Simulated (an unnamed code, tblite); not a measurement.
Forces on InMe2I (C₂H₆IIn) at its PBE0-D4/def2-SVP geometry. The state is a singlet with charge 0.

In the def2 sets I, In take a core potential; there is no spin–orbit coupling. The xTB rows come from tblite.

GFN1-xTB (tblite), largest force 0.98 eV/Å:

```xyz
10
positions Å, forces eV/Å
In    0.303   -0.066   -0.358    0.011   -0.003   -0.010
C     0.247    1.980    0.309   -0.123    0.815    0.389
H     0.602    2.045    1.349   -0.089    0.133   -0.288
H    -0.783    2.365    0.269    0.333    0.045    0.031
H     0.893    2.590   -0.336   -0.221   -0.028    0.262
C    -0.695   -1.883    0.220   -0.501   -0.680    0.344
H    -0.294   -2.720   -0.367   -0.209    0.122    0.244
H    -1.776   -1.791    0.034    0.269   -0.175    0.075
H    -0.543   -2.078    1.292   -0.096   -0.094   -0.309
I     2.045   -0.443   -2.411    0.626   -0.136   -0.739
```

GFN2-xTB (tblite), largest force 0.98 eV/Å:

```
In 0.468 -0.102 -0.548
C -0.086 0.902 0.379
H -0.089 0.043 -0.287
H 0.302 -0.046 0.013
H -0.165 -0.082 0.180
C -0.513 -0.773 0.324
H -0.131 0.147 0.167
H 0.285 -0.088 0.056
H -0.057 -0.005 -0.301
I -0.014 0.003 0.016
```

r2SCAN-D4/def2-TZVP (unnamed code), largest force 0.30 eV/Å:

```
In -0.007 0.001 0.014
C 0.013 0.232 0.052
H -0.095 -0.028 -0.279
H 0.273 -0.112 0.010
H -0.178 -0.164 0.178
C -0.097 -0.214 0.041
H -0.112 0.227 0.162
H 0.291 -0.017 0.048
H -0.037 0.064 -0.287
I -0.052 0.011 0.060
```

Wall time with 10 atoms in the input: r2SCAN-D4/def2-TZVP single point in the unnamed code, 4.8 s on 4 threads, on Arm Neoverse V1. The hosts were shared, and the unnamed code was a development build.
